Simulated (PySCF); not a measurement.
# Atomic charges by several schemes

Species: C5H9Cl3OSi.
Z-matrix (Å and degrees, GFN2-xTB geometry), rows numbered from 1:
```
C 
C   1  1.5300
C   2  1.5407  1  108.79
O   3  1.2048  2  121.78  1   -84.97
C   3  1.4826  2  115.51  1    91.91
Si  5  1.9239  3  109.57  2  -107.76
C   2  1.5245  1  111.64  3  -122.63
Cl  7  1.7644  2  113.21  1    53.85
Cl  7  1.7842  2  109.42  1   175.41
Cl  7  1.7858  2  109.69  1   -67.00
H   1  1.0863  2  109.69  3   -64.71
H   1  1.0868  2  110.29  3    55.22
H   1  1.0873  2  110.13  3   175.51
H   2  1.0940  1  109.50  3   119.66
H   5  1.0890  3  108.17  2   137.07
H   5  1.0864  3  112.63  2    16.66
H   6  1.4658  5  108.40  3    75.52
H   6  1.4561  5  109.07  3   -45.62
H   6  1.4629  5  106.44  3  -166.62
```

Density: PBE0/pcSseg-1 (PySCF); schemes: Mulliken, IAO, Hirshfeld and ESP-fitted. Isolated species at its GFN2-xTB geometry (one conformer only). GFN2-xTB frequencies show an imaginary mode (34i cm⁻¹), so this geometry is no minimum at that level.

Question: Give the atomic charges in each scheme.

Answer: In e:

```
atom                    environment  Mulliken     IAO  Hirshfeld  ESP-fitted
  C1                  methyl carbon    -0.181  -0.419     -0.125      -0.507
  C2  sp3 carbon next to a carbonyl    -0.249  -0.163     -0.055      +0.088
  C3         ketone carbonyl carbon    +0.223  +0.384     +0.155      +0.497
  O4                  ketone oxygen    -0.331  -0.411     -0.225      -0.390
  C5    sp3 carbon bound to silicon    -0.484  -0.588     -0.161      -0.600
 Si6                   SiH3 silicon    +0.505  +0.625     +0.335      +0.490
  C7                    CCl3 carbon    -0.349  +0.032     +0.101      -0.735
 Cl8       chlorine of a CCl3 group    +0.071  -0.007     -0.012      +0.164
 Cl9       chlorine of a CCl3 group    +0.044  -0.043     -0.039      +0.118
Cl10       chlorine of a CCl3 group    +0.038  -0.050     -0.030      +0.110
 H11                methyl hydrogen    +0.138  +0.149     +0.045      +0.166
 H12                methyl hydrogen    +0.140  +0.160     +0.036      +0.191
 H13                methyl hydrogen    +0.141  +0.160     +0.035      +0.174
 H14               methine hydrogen    +0.154  +0.160     +0.040      +0.167
 H15             methylene hydrogen    +0.186  +0.187     +0.060      +0.207
 H16             methylene hydrogen    +0.154  +0.155     +0.049      +0.165
 H17                  Si–H hydrogen    -0.082  -0.122     -0.073      -0.117
 H18                  Si–H hydrogen    -0.042  -0.097     -0.063      -0.081
 H19                  Si–H hydrogen    -0.076  -0.111     -0.072      -0.106
```

Mean size of the charges over all atoms: ESP-fitted 0.267 e, IAO 0.212 e, Mulliken 0.189 e, Hirshfeld 0.090 e. Each set sums to the total charge, 0, to within 0.001 e. The ESP scheme is a least-squares fit of atom-centred charges to the potential on four shells outside the van der Waals surface, with the total charge fixed.

Lowest charge. The schemes don't all agree: Mulliken C5 (-0.484); IAO C5 (-0.588); Hirshfeld O4 (-0.225); ESP-fitted C7 (-0.735).

Highest charge. The schemes don't all agree: Mulliken Si6 (+0.505); IAO Si6 (+0.625); Hirshfeld Si6 (+0.335); ESP-fitted C3 (+0.497).

Question: How many electrons does the ESP-fitted scheme count on O4?

Answer: Z − q = 8 − (-0.390) = 8.390.

Question: Sum the charges by element, for elements with more than one atom.

Answer: 
| element | atoms | Mulliken | IAO | Hirshfeld | ESP-fitted |
| --- | --- | --- | --- | --- | --- |
| C | 5 | -1.040 | -0.754 | -0.084 | -1.257 |
| Cl | 3 | +0.153 | -0.100 | -0.082 | +0.391 |
| H | 9 | +0.713 | +0.640 | +0.056 | +0.766 |

Cost: the PBE0/pcSseg-1 NMR shielding run behind this (19 atoms in its input) took 3.6 min of wall time on one thread of Intel Xeon at 2.5 GHz, with a peak memory of 1.1 GiB. The host was shared, so the time is rough.
